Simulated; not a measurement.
Molecular dynamics of F2GeH4

Input file:

```yaml
crystal:
  periodic: [false, false, false]
  atoms:
    - { symbol: Ge, position_ang: [-0.187817, 0.013715, -0.078389] }
    - { symbol: H, position_ang: [-0.032515, -0.822969, 1.519672] }
    - { symbol: H, position_ang: [1.249167, 0.570019, 0.028388] }
    - { symbol: F, position_ang: [-0.966979, 1.250045, -1.071023] }
    - { symbol: H, position_ang: [-0.555852, -1.290016, -0.816441] }
    - { symbol: F, position_ang: [-1.576856, 0.591552, 1.358907] }
    - { symbol: H, position_ang: [-0.876751, -0.197046, 1.748785] }
basis:
  gaussian: { orbitals: def2-SVP }
hamiltonian:
  xc: pbe
  dispersion: d4
md:
  timestep: 0.5
  n_steps: 200
  ensemble: nve
  temperature: 100.0
  initial_velocities: maxwell_boltzmann
  seed: 9762
```

Command:

```bash
$ dft run input.yaml --threads 1 --pin off --max-ram 2048MiB --backend cpu --events-out ev --progress --plain --runs-dir out
```

It starts at the highest image of a converged band. Of that band: Neighbouring images differ by up to 1.5 eV, so the band resolves the path poorly. A vibrational analysis at the climbing image gives one clearly imaginary mode, 789i cm⁻¹: a first-order saddle point.

Output, in part (step lines, the closing report, with atoms numbered from 0):

```
md step     0: t =     0.00 fs  T =   100.0 K  F+E_penalty+E_count = -61991.02341023 eV  E_kin = 0.064630 eV  conserved = -61990.95878023 eV  (24 SCF iters)
md step     1: t =     0.50 fs  T =    99.4 K  F+E_penalty+E_count = -61991.02299397 eV  E_kin = 0.064213 eV  conserved = -61990.95878087 eV  (30 SCF iters)
md step     2: t =     1.00 fs  T =    97.3 K  F+E_penalty+E_count = -61991.02164172 eV  E_kin = 0.062864 eV  conserved = -61990.95877804 eV  (29 SCF iters)
md step     3: t =     1.50 fs  T =    93.8 K  F+E_penalty+E_count = -61991.01940779 eV  E_kin = 0.060636 eV  conserved = -61990.95877192 eV  (29 SCF iters)
md step     4: t =     2.00 fs  T =    89.2 K  F+E_penalty+E_count = -61991.01639808 eV  E_kin = 0.057635 eV  conserved = -61990.95876306 eV  (29 SCF iters)
md step     5: t =     2.50 fs  T =    83.6 K  F+E_penalty+E_count = -61991.01276172 eV  E_kin = 0.054010 eV  conserved = -61990.95875219 eV  (30 SCF iters)
md step     6: t =     3.00 fs  T =    77.3 K  F+E_penalty+E_count = -61991.00867962 eV  E_kin = 0.049939 eV  conserved = -61990.95874012 eV  (30 SCF iters)
md step     7: t =     3.50 fs  T =    70.6 K  F+E_penalty+E_count = -61991.00435100 eV  E_kin = 0.045623 eV  conserved = -61990.95872775 eV  (30 SCF iters)
[... lines left out ...]
Total energy: -61991.83191157 eV, -2278.1578031774 hartree
Atom 0 at     0.161499    -0.132478    -0.403421 Å, force    -0.179216    -0.031558    -0.217110 eV/Å
Atom 1 at     1.068815    -0.115647     0.864416 Å, force    -0.263586     0.173487     0.038041 eV/Å
Atom 2 at     1.059611     0.111803    -1.644711 Å, force    -0.022557    -0.134795    -0.024361 eV/Å
Atom 3 at    -1.050337     1.139438    -0.474329 Å, force     0.194569     0.293899     0.243886 eV/Å
Atom 4 at    -0.759006    -1.369735    -0.466151 Å, force     0.215753    -0.260097    -0.016030 eV/Å
Atom 5 at    -2.778694     1.190156     2.047705 Å, force     0.032623    -0.034744    -0.094283 eV/Å
Atom 6 at    -2.531978     0.969745     2.918088 Å, force     0.022414    -0.006192     0.069856 eV/Å
Dipole moment:     0.348811    -0.353929     0.391953 e Å
```

The steps, from the saved trajectory:

```json
{"time (fs)": "0.0", "T (K)": "100", "potential energy less start (eV)": "0.000", "conserved less start (meV/atom)": "0.00"}
{"time (fs)": "3.0", "T (K)": "77", "potential energy less start (eV)": "0.015", "conserved less start (meV/atom)": "0.01"}
{"time (fs)": "6.0", "T (K)": "42", "potential energy less start (eV)": "0.038", "conserved less start (meV/atom)": "0.01"}
{"time (fs)": "9.0", "T (K)": "36", "potential energy less start (eV)": "0.041", "conserved less start (meV/atom)": "0.01"}
{"time (fs)": "12.0", "T (K)": "58", "potential energy less start (eV)": "0.027", "conserved less start (meV/atom)": "0.01"}
{"time (fs)": "15.0", "T (K)": "95", "potential energy less start (eV)": "0.003", "conserved less start (meV/atom)": "0.01"}
{"time (fs)": "18.0", "T (K)": "143", "potential energy less start (eV)": "-0.027", "conserved less start (meV/atom)": "0.01"}
{"time (fs)": "21.0", "T (K)": "205", "potential energy less start (eV)": "-0.068", "conserved less start (meV/atom)": "0.01"}
{"time (fs)": "24.0", "T (K)": "275", "potential energy less start (eV)": "-0.113", "conserved less start (meV/atom)": "0.01"}
{"time (fs)": "27.0", "T (K)": "331", "potential energy less start (eV)": "-0.149", "conserved less start (meV/atom)": "0.00"}
{"time (fs)": "30.0", "T (K)": "383", "potential energy less start (eV)": "-0.183", "conserved less start (meV/atom)": "0.01"}
{"time (fs)": "33.0", "T (K)": "470", "potential energy less start (eV)": "-0.239", "conserved less start (meV/atom)": "0.00"}
{"time (fs)": "36.0", "T (K)": "558", "potential energy less start (eV)": "-0.296", "conserved less start (meV/atom)": "0.01"}
{"time (fs)": "39.0", "T (K)": "656", "potential energy less start (eV)": "-0.359", "conserved less start (meV/atom)": "0.02"}
{"time (fs)": "42.0", "T (K)": "802", "potential energy less start (eV)": "-0.454", "conserved less start (meV/atom)": "0.00"}
{"time (fs)": "45.0", "T (K)": "942", "potential energy less start (eV)": "-0.544", "conserved less start (meV/atom)": "0.00"}
{"time (fs)": "48.0", "T (K)": "1053", "potential energy less start (eV)": "-0.616", "conserved less start (meV/atom)": "0.01"}
{"time (fs)": "51.0", "T (K)": "1170", "potential energy less start (eV)": "-0.692", "conserved less start (meV/atom)": "0.00"}
{"time (fs)": "54.0", "T (K)": "1252", "potential energy less start (eV)": "-0.745", "conserved less start (meV/atom)": "0.00"}
{"time (fs)": "57.0", "T (K)": "1333", "potential energy less start (eV)": "-0.797", "conserved less start (meV/atom)": "0.01"}
{"time (fs)": "60.0", "T (K)": "1424", "potential energy less start (eV)": "-0.856", "conserved less start (meV/atom)": "-0.01"}
{"time (fs)": "63.0", "T (K)": "1462", "potential energy less start (eV)": "-0.881", "conserved less start (meV/atom)": "0.00"}
{"time (fs)": "66.0", "T (K)": "1489", "potential energy less start (eV)": "-0.898", "conserved less start (meV/atom)": "0.00"}
{"time (fs)": "69.0", "T (K)": "1481", "potential energy less start (eV)": "-0.893", "conserved less start (meV/atom)": "0.00"}
{"time (fs)": "72.0", "T (K)": "1451", "potential energy less start (eV)": "-0.873", "conserved less start (meV/atom)": "0.01"}
{"time (fs)": "75.0", "T (K)": "1457", "potential energy less start (eV)": "-0.877", "conserved less start (meV/atom)": "0.00"}
{"time (fs)": "78.0", "T (K)": "1458", "potential energy less start (eV)": "-0.878", "conserved less start (meV/atom)": "0.01"}
{"time (fs)": "81.0", "T (K)": "1475", "potential energy less start (eV)": "-0.888", "conserved less start (meV/atom)": "0.01"}
{"time (fs)": "84.0", "T (K)": "1493", "potential energy less start (eV)": "-0.900", "conserved less start (meV/atom)": "-0.01"}
{"time (fs)": "87.0", "T (K)": "1457", "potential energy less start (eV)": "-0.877", "conserved less start (meV/atom)": "0.01"}
{"time (fs)": "90.0", "T (K)": "1431", "potential energy less start (eV)": "-0.860", "conserved less start (meV/atom)": "0.01"}
{"time (fs)": "93.0", "T (K)": "1401", "potential energy less start (eV)": "-0.841", "conserved less start (meV/atom)": "0.00"}
{"time (fs)": "96.0", "T (K)": "1354", "potential energy less start (eV)": "-0.811", "conserved less start (meV/atom)": "0.01"}
{"time (fs)": "99.0", "T (K)": "1350", "potential energy less start (eV)": "-0.808", "conserved less start (meV/atom)": "0.00"}
```

The run went to its last step. The conserved energy stayed within 0.018 meV per atom of its start (net change 0 meV per atom), so the integration is sound. The kinetic energy rose, since the run started high on the potential surface and went downhill. It ends in pieces (FGeH3 + FH), so much of that is their flight and rotation, not heat. A run of 0.1 ps of so small a system gives no equilibrium averages. The orbitals stay closed-shell, which can raise the energy where a bond breaks towards radicals; this wasn't checked here.

Between its relaxed ends the band would form Ge1–F6, H2–H7 and break Ge1–H2, F6–H7. These pairs go: Ge1–F6 2.08 → 4.05 Å, H2–H7 1.08 → 4.29 Å, Ge1–H2 1.81 → 1.56 Å, F6–H7 1.12 → 0.93 Å. In the last frame they stand as before the step (other bonds may differ from the relaxed reactants and products). It ends as FGeH3 + FH. Pairs count as bonded within 1.25 times the sum of covalent radii (0.12 Å more for H–H).

Last frame:

```xyz
7
Properties=species:S:1:pos:R:3
Ge 0.162 -0.133 -0.403
H 1.069 -0.116 0.864
H 1.060 0.112 -1.645
F -1.050 1.139 -0.474
H -0.759 -1.370 -0.466
F -2.779 1.190 2.048
H -2.532 0.970 2.918
```

Run time: 5.7 min on 1 thread of Arm Neoverse V2 (shared host), peak memory 0.14 GiB.
